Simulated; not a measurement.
One change: `O=CCC(=O)C(F)(F)F` becomes `O=CCC=O`.

PBE0-D4/def2-TZVP geometries, multiplicity 1. Each molecule was computed in one conformer, which needn't be the lowest.

```tsv
property	`O=CCC(=O)C(F)(F)F`
HOMO–LUMO gap (PBE0/def2-TZVPP) / eV	6.28
size of the dipole moment (ωB97M-V/def2-TZVPP) / D	4.04
ideal-gas entropy at 298 K and 1 bar (rigid rotor, harmonic PBE0-D4/def2-TZVP) / J/(mol·K)	396
size of the dipole moment (PBE/def2-TZVPP) / D	3.79
zero-point energy (PBE0-D4/def2-TZVP) / kJ/mol	186.8
LUMO energy (B3LYP/def2-TZVPP) / eV	-2.19
```

(1) Give the same properties after the change, and the shifts. (Best estimate.)

## Answers

(1) Computed: 
| property | `O=CCC=O` | shift |
| --- | --- | --- |
| HOMO–LUMO gap (PBE0/def2-TZVPP) / eV | 6.05 | -0.23 |
| size of the dipole moment (ωB97M-V/def2-TZVPP) / D | 2.07 | -1.97 |
| ideal-gas entropy at 298 K and 1 bar (rigid rotor, harmonic PBE0-D4/def2-TZVP) / J/(mol·K) | 318 | -78 |
| size of the dipole moment (PBE/def2-TZVPP) / D | 1.90 | -1.89 |
| zero-point energy (PBE0-D4/def2-TZVP) / kJ/mol | 171.9 | -14.9 |
| LUMO energy (B3LYP/def2-TZVPP) / eV | -1.91 | 0.28 |

With PBE0 the HOMO rises by 0.52 eV and the LUMO rises by 0.29 eV, so the gap narrows by about 0.23 eV. PBE moves the HOMO by 0.46 eV and ωB97M-V by 0.55 eV. The zero-point energy changes by -14.9 kJ/mol with -9 modes. Dipoles are sizes alone; their direction can turn. Modes under 60 cm⁻¹, often nearly free rotors, make the harmonic entropy too high.

B3LYP here is the variant with VWN-RPA as its local correlation; programs differ in this.

Positive LUMOs are unbound, so they and the gaps depend on the basis.

Wall-clock times of runs on species here (9 to 12 atoms): PBE0-D4/def2-TZVPP single point (2 runs), 5.5 to 11 s each on 2 threads, plus one NVIDIA H100 GPU for one of the runs; PBE0-D4/def2-TZVP vibrational analysis (2 runs), 2 to 5.7 min each on 2 threads, plus one NVIDIA H100 GPU for one of the runs. The processor was AMD EPYC 7R13 (where recorded). Some hosts and some GPUs were shared with other jobs. The program was a development build.
